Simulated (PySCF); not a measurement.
# Working out the ionisation energy of Te

Te [Kr] 4d10 5s2 5p4 (3P) → Te⁺ [Kr] 4d10 5s2 5p3 (4S). Calculation: PySCF 2.14, in aug-cc-pVTZ-PP with ECP28MDF (6s5p4d2f, 55 functions); scalar relativity through the core potential. Frozen: 4s2 4p6 4d10. Energies in hartree (1 hartree = 27.21139 eV):

| part | Te (lower) | Te⁺ (upper) |
| --- | --- | --- |
| UHF | -267.006367 | -266.722163 |
| CCSD correlation | -0.103764 | -0.076233 |
| (T) | -0.003476 | -0.002275 |

What does Hartree-Fock give?

(-266.722163) − (-267.006367) = 0.284204 hartree = 7.734 eV.

What do CCSD and CCSD(T) give?

The CCSD correlation energies differ by 0.027531 hartree = 0.749 eV and the triples by 0.001201 hartree = 0.033 eV, so CCSD gives 8.483 eV and CCSD(T) 8.516 eV.

Measured between the centres of the two terms (NIST): 8.749 eV, so CCSD(T) (valence) is off by -0.233 eV.

What remains against the reference includes basis incompleteness, the frozen core and higher excitations.
